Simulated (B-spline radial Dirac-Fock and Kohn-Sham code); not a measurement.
Binding energies of Pa⁷²⁺

System: the Pa⁷²⁺ ion, [Ar] 3d1; nuclear rms radius 5.6995 fm (A = 231).

Model: Dirac-Fock energy differences between relaxed states, corrected for Breit and QED terms. Program: a radial atomic solver. Correlation energy is missing from these numbers. Energies are counted from the vacuum level.

All terms are in eV, carry their sign (relaxation lowers the binding energy) and add up to the binding energy; ⟨r⟩ is the mean radius of the orbital in the initial state.

```csv
subshell,−ε (Koopmans),relaxation,Breit,QED,binding energy,⟨r⟩ (bohr)
K (1s),119470.2,-42.37,-464.24,-246.68,118717.0,0.014
L1 (2s),27149.9,-10.25,-57.49,-41.34,27040.8,0.057
L2 (2p1/2),26404.8,-13.79,-92.06,-3.31,26295.7,0.046
L3 (2p3/2),22719.3,-10.28,-48.29,-5.61,22655.2,0.056
M1 (3s),10587.4,-1.35,-13.73,-10.99,10561.3,0.142
M2 (3p1/2),10281.2,-1.74,-22.33,-1.37,10255.8,0.133
M3 (3p3/2),9313.8,-1.27,-11.63,-1.87,9299.0,0.148
"M4,5 (3d)",8849.3,-1.70,-6.70,0.19,8841.1,0.130
```

For the deepest level, K (1s), the Breit terms make up -0.391 % of the binding energy, QED -0.208 % and orbital relaxation -0.036 %.

Spin-orbit splittings: 2p 3640.5 eV, 3p 956.7 eV.

Going to the tabulated ground configuration of the next ion removes an electron from M4,5 (3d), computed at 8841.1 eV. NIST lists 8960 ± 70 eV as the ionisation energy of this species (theoretical), +118.95 eV from the computed value. Where a p, d or f shell is open in either ion the computed value averages over both j values and all terms, while the table refers to the lowest levels; that difference holds spin-orbit splitting (largest in heavy or highly charged ions), term energies where several electrons share open shells, and correlation, and it can reach 10 % or more.
